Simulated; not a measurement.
Program: an electronic-structure code.

Input file:

```yaml
crystal:
  periodic: [false, false, false]
  atoms:
    - { symbol: W, position_ang: [-0.098003, 0.318798, 0.177174] }
    - { symbol: O, position_ang: [0.524304, -0.028479, 1.997806] }
    - { symbol: H, position_ang: [0.936368, -0.832339, 2.35914] }
    - { symbol: H, position_ang: [0.928174, -1.006111, -0.038145] }
    - { symbol: H, position_ang: [1.20719, 0.706931, -0.839488] }
    - { symbol: F, position_ang: [-1.747104, 0.974671, -0.489063] }
    - { symbol: H, position_ang: [-0.779631, -1.207549, 0.053819] }
    - { symbol: H, position_ang: [-0.136156, -0.538171, -1.264154] }
    - { symbol: F, position_ang: [0.077021, 2.2329, 1.549266] }
    - { symbol: H, position_ang: [0.385737, 1.532946, 2.177044] }
basis:
  gaussian: { orbitals: def2-SVP }
hamiltonian:
  xc: pbe
  dispersion: d4
neb:
  order_check: false
  images: 5
  f_tol: 0.05
  max_iterations: 8
  optimiser: fire
  climbing: immediate
  final_atoms:
    - { symbol: W, position: [0.08692406, 0.41739829, -0.0668495] }
    - { symbol: O, position: [0.11070777, 0.02203182, 2.29123449] }
    - { symbol: H, position: [-0.78345521, 0.12249371, 2.67326248] }
    - { symbol: H, position: [1.40053623, -0.63581822, 0.04206887] }
    - { symbol: H, position: [-0.14284121, 1.2480173, -1.54561239] }
    - { symbol: F, position: [-1.73965379, 0.37229041, 0.46072661] }
    - { symbol: H, position: [-0.21957825, -1.24157489, -0.04561703] }
    - { symbol: H, position: [0.46220367, -0.37953237, -1.5039393] }
    - { symbol: F, position: [1.43866731, 1.56002439, 0.62965202] }
    - { symbol: H, position: [0.68438942, 0.66826657, 2.74847275] }
  initial_path: idpp
```

Launched with:

```bash
$ dft run input.yaml --threads 2 --pin off --max-ram 3072MiB --backend cpu --events-out ev --progress --plain --runs-dir out
```

Problem. Does this input run?

Solution. The input was rejected before any iteration.

```
Error: 10 input errors — fix all and re-run
  1. invalid value for `neb.final_atoms`: atom 0 takes position alone, and under basis.gaussian position_ang alone
  2. invalid value for `neb.final_atoms`: atom 1 takes position alone, and under basis.gaussian position_ang alone
  3. invalid value for `neb.final_atoms`: atom 2 takes position alone, and under basis.gaussian position_ang alone
  4. invalid value for `neb.final_atoms`: atom 3 takes position alone, and under basis.gaussian position_ang alone
  5. invalid value for `neb.final_atoms`: atom 4 takes position alone, and under basis.gaussian position_ang alone
  6. invalid value for `neb.final_atoms`: atom 5 takes position alone, and under basis.gaussian position_ang alone
  7. invalid value for `neb.final_atoms`: atom 6 takes position alone, and under basis.gaussian position_ang alone
  8. invalid value for `neb.final_atoms`: atom 7 takes position alone, and under basis.gaussian position_ang alone
  9. invalid value for `neb.final_atoms`: atom 8 takes position alone, and under basis.gaussian position_ang alone
 10. invalid value for `neb.final_atoms`: atom 9 takes position alone, and under basis.gaussian position_ang alone
```

Run time: the PBE-D4/def2-SVP path search behind this (10 atoms in its input) lasted 0.03 s of wall time on 2 threads of Arm Neoverse V1. The host was shared with other jobs. The program was a development build.
